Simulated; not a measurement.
Reactions of H9NSi2Sn (`[SiH3][NH][SnH2][SiH3]`).

Program: an electronic-structure code. Geometries: PBE0-D4/def2-TZVP. ΔE: electronic, gas phase. CCSD(T)/CBS is the MP2 limit (def2-TZVPP, def2-QZVPP) plus CCSD(T) − MP2 in def2-TZVPP, frozen cores. This one scheme is used for every species. DFT in def2-TZVPP. Elements past krypton have def2 core potentials. For Ge, In, Sn outer-core shells are correlated without core-valence functions, which leaves a few kJ/mol of doubt a bond. Scalar relativity is left out up to krypton. One conformer a species, not always the lowest.

| reaction | CCSD(T)/CBS(def2) (kJ/mol) |
| --- | --- |
| `[SiH3][NH][SnH2][SiH3]` + `N=[CH][SnH3]` → `[SiH3]/N=[CH]\[SnH3]` + `[SiH3][NH][SnH3]` | -1 |
| `[SiH3][NH][SnH2][SiH3]` + `[OH][In]([OH])[Cl]` → `[OH][In]([Cl])[O][SiH3]` + `[SiH3][NH][SnH3]` | -67 |
| `[SiH3][NH][SnH2][SiH3]` + `O[SiH](O)S` → `O[SiH](O)S[SiH3]` + `[SiH3][NH][SnH3]` | -32 |
| `[SiH3][NH][SnH2][SiH3]` + `[OH][In]([Cl])[Cl]` → `[SiH3][O][In]([Cl])[Cl]` + `[SiH3][NH][SnH3]` | ? |
| `[SiH3][NH][SnH2][SiH3]` + `[NH2][AlH][OH]` → `[OH][AlH][NH][SiH3]` + `[SiH3][NH][SnH3]` | ? |
| `[SiH3][NH][SnH2][SiH3]` + `C=CCCCl` → `[SiH3][SnH2][CH2]Cl` + `C=CCN[SiH3]` | ? |
| `[SiH3][NH][SnH2][SiH3]` + `CCl` → `[SiH3][SnH2][CH2]Cl` + `N[SiH3]` | 30 |
| `[SiH3][NH][SnH2][SiH3]` + `O[CH]1[S][GeH2]1` → `[OH][SnH2][NH][SiH3]` + `[SiH3][CH]1[S][GeH2]1` | -114 |
| `[SiH3][NH][SnH2][SiH3]` + `CC(O)=S` → `CC([SiH3])=S` + `[OH][SnH2][NH][SiH3]` | 3 |
| `[SiH3][NH][SnH2][SiH3]` + SiH₄ → `[SiH3][SnH2][SiH3]` + `N[SiH3]` | -23 |

**Question.** Fill in the missing values. (Best estimate.)

**Answer.** The calculation gave: `[SiH3][NH][SnH2][SiH3]` + `[OH][In]([Cl])[Cl]` → `[SiH3][O][In]([Cl])[Cl]` + `[SiH3][NH][SnH3]`: -67.6 kJ/mol; `[SiH3][NH][SnH2][SiH3]` + `[NH2][AlH][OH]` → `[OH][AlH][NH][SiH3]` + `[SiH3][NH][SnH3]`: -20.1 kJ/mol; `[SiH3][NH][SnH2][SiH3]` + `C=CCCCl` → `[SiH3][SnH2][CH2]Cl` + `C=CCN[SiH3]`: +72.2 kJ/mol.

Largest T1 diagnostic: 0.017, for `CC(O)=S`.

Wall times of runs on species here (5 to 14 atoms): PBE0-D4/def2-TZVPP single point (24 runs), 0.45 to 7 s each; MP2/def2-QZVPP single point (19 runs), 11 to 49 s each; PBE0-D4/def2-TZVP relaxation (24 runs), 2 s to 4.9 min each; PBE0-D4/def2-TZVP vibrational analysis (17 runs), 9 s to 4.5 min each. They ran on 2 to 4 threads of various AMD EPYC, Arm Neoverse and Intel Xeon processors (where recorded). Some hosts were shared, and the program was a development build.
